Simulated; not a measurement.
The numbers below are computed, except where a source is named.
Isoelectronic series with 88 electrons, all held in the configuration [Rn] 7s2, which need not be the ground one along the series. Level of theory: scalar-relativistic Kohn-Sham, PBE, spin-unpolarised, spherical densities, point nucleus (a radial shooting solver on a logarithmic mesh with Libxc functionals). Total energies (hartree) and orbital eigenvalues (Ry):

| ion | E (hartree) | 7s | 6p |
|---|---|---|---|
| Ra | -24974.3111 | -0.24120 | -1.21856 |
| Pa3+ | -27204.1158 | -1.83938 | -3.85541 |
| Pu6+ | -29561.7148 | -4.12499 | -7.32269 |
| Bk9+ | -32052.8973 | -6.98723 | -11.48805 |
| Fm12+ | -34684.6463 | -10.39065 | -16.30346 |
| Lr15+ | -37465.3546 | -14.32298 | -21.74481 |
| Sg18+ | -40405.2029 | -18.78401 | -27.79894 |
| Mt21+ | -43516.7305 | -23.78196 | -34.45868 |
| Cn24+ | -46815.6990 | -29.33246 | -41.72056 |
| Mc27+ | -50322.4440 | -35.45902 | -49.58345 |
| Og30+ | -54064.0911 | -42.19491 | -58.04766 |

Run times: 11 timed runs behind this took 0.25 to 0.3 s of wall time each (median 0.28 s), on one thread (processor not recorded).
